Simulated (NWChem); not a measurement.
```csv
,SMILES,formula,geometry optimised at
A,[CH3][Ta]([CH3])([CH3])([CH3])[F],C4H12FTa,PBE0/def2-SVP
B,Cl[SiH]1O[SiH2]O1,Si2H3O2Cl,PBE0/def2-SVP
C,[NH2][Sn][SiH3],"SnSiNH5, singlet",PBE-D3(BJ)/def2-SVP
D,[OH][Sn][F],"SnHOF, singlet",PBE0/def2-SVP
```

Task: Rank by dipole moment, lowest first, as NWChem gives it at SCAN/def2-SVP; def2 core potentials past Kr. Flexible species stand in one conformer each, which need not be the lowest.

Result: A (0.56 D), B (1.24 D), D (1.50 D), C (1.90 D)
